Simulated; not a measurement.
def2 core potentials replace the inner electrons of Sn.

Cartesian coordinates (Å):
```xyz
115

Sn     3.8297    -0.2610    -0.2587
Sn     2.1838     2.5822     0.1681
Sn    -1.0888     2.5687    -0.1982
Sn    -2.7151    -0.2631     0.2172
Sn    -1.0793    -3.0923    -0.1953
Sn     2.1958    -3.1115     0.1833
O      3.1494     1.1110     1.2929
O      0.4258     2.6681     1.3089
O     -1.9001     1.3171     1.3325
O     -1.8960    -1.8152     1.3337
O      0.4328    -3.1437     1.3064
O      3.1296    -1.5894     1.2870
Sn     2.5464    -0.2552     2.8699
Sn    -0.4106     1.4604     2.8979
Sn    -0.3999    -1.9561     2.8924
O      0.5700    -0.2436     2.0722
O      1.4924     1.3284     3.9572
O     -1.2292    -0.2486     3.9834
O      1.5581    -1.9434     3.8746
O      2.9792     1.3105    -1.3643
O      0.6615     2.6269    -1.3389
O     -2.0380     1.0713    -1.3088
O     -2.0465    -1.6149    -1.3119
O      0.6742    -3.1969    -1.3350
O      2.9851    -1.8550    -1.3583
Sn     1.5045     1.4289    -2.9307
Sn    -1.4453    -0.2731    -2.8898
Sn     1.5121    -1.9886    -2.9315
O      0.5360    -0.2845    -2.1060
O     -0.4173     1.3292    -3.9726
O     -0.4002    -1.8448    -3.9822
O      2.4505    -0.2712    -3.9293
C      3.1524     4.5157     0.2074
C      2.2413     5.6148    -0.3330
H      4.0778     4.3876    -0.3892
H      3.4502     4.6808     1.2621
H      2.7647     6.5928    -0.3046
H      1.9404     5.4293    -1.3832
H      1.3166     5.7207     0.2698
C     -2.1645     4.4104    -0.5590
C     -2.3086     4.6776    -2.0553
H     -1.5963     5.2028    -0.0325
H     -3.1404     4.2938    -0.0470
H     -2.8661     5.6216    -2.2255
H     -1.3241     4.7841    -2.5544
H     -2.8681     3.8698    -2.5694
C     -4.8725    -0.1753     0.3276
C     -5.4231     1.1351    -0.2295
H     -5.1199    -0.3256     1.3976
H     -5.2301    -1.0654    -0.2283
H     -6.5297     1.1500    -0.1501
H     -5.0431     2.0147     0.3286
H     -5.1656     1.2763    -1.2979
C     -2.2462    -4.9128    -0.2338
C     -3.6587    -4.6907     0.3010
H     -1.6655    -5.6406     0.3679
H     -2.2320    -5.2574    -1.2870
H     -4.2316    -5.6405     0.2722
H     -3.6571    -4.3349     1.3504
H     -4.2198    -3.9514    -0.3055
C      3.2704    -4.9548     0.5359
C      3.5230    -5.1577     2.0272
H      4.2027    -4.8724    -0.0574
H      2.6465    -5.7521     0.0850
H      4.0692    -6.1095     2.1917
H      4.1372    -4.3424     2.4580
H      2.5798    -5.2106     2.6066
C      4.3930    -0.2177     4.0165
C      4.7374     1.1565     4.5764
H      5.1517    -0.5929     3.3008
H      4.2694    -0.9877     4.8042
H      5.7200     1.1307     5.0921
H      4.8097     1.9223     3.7773
H      3.9949     1.4981     5.3263
C     -1.3209     3.0434     4.0793
C     -1.9433     4.1518     3.2395
H     -0.5098     3.4111     4.7393
H     -2.0612     2.5297     4.7249
H     -2.3923     4.9308     3.8901
H     -1.1896     4.6519     2.5988
H     -2.7503     3.7647     2.5855
C     -1.3678    -3.5331     4.0321
C     -2.7815    -3.1815     4.4806
H     -0.6916    -3.7617     4.8802
H     -1.3411    -4.4028     3.3446
H     -3.2615    -4.0489     4.9801
H     -2.7894    -2.3507     5.2158
H     -3.4271    -2.8949     3.6251
H      1.9613     2.1227     4.2758
H     -2.1499    -0.2536     4.3064
H      1.5640    -1.9467     4.8518
C      2.3717     3.0532    -4.0886
C      1.3581     4.1046    -4.5224
H      2.8852     2.5732    -4.9455
H      3.1553     3.4610    -3.4190
H      1.8624     4.9378    -5.0550
H      0.6038     3.6909    -5.2223
H      0.8234     4.5457    -3.6561
C     -3.3011    -0.2303    -4.0195
C     -3.7799     1.1815    -4.3386
H     -4.0178    -0.7911    -3.3863
H     -3.1128    -0.8293    -4.9328
H     -4.7603     1.1554    -4.8584
H     -3.9070     1.7915    -3.4209
H     -3.0783     1.7141    -5.0125
C      2.4109    -3.5673    -4.1308
C      3.0397    -4.6729    -3.2925
H      3.1534    -3.0445    -4.7662
H      1.5987    -3.9366    -4.7884
H      3.4846    -5.4505    -3.9477
H      3.8525    -4.2823    -2.6484
H      2.2926    -5.1747    -2.6456
H     -0.8944     2.1602    -4.1585
H     -0.8559    -2.6085    -4.3837
H      2.5212    -0.2672    -4.9033
```
Charge +2, spin multiplicity 2.

**Question.** Estimate the total energy and highest occupied spin orbital that PBE-D3(BJ)/def2-SVP run with an electronic-structure code returns for this input.

**Answer.** 
```yaml
total_energy: -4947.2515 Ha
highest_occupied_spin_orbital: -10.03 eV
```
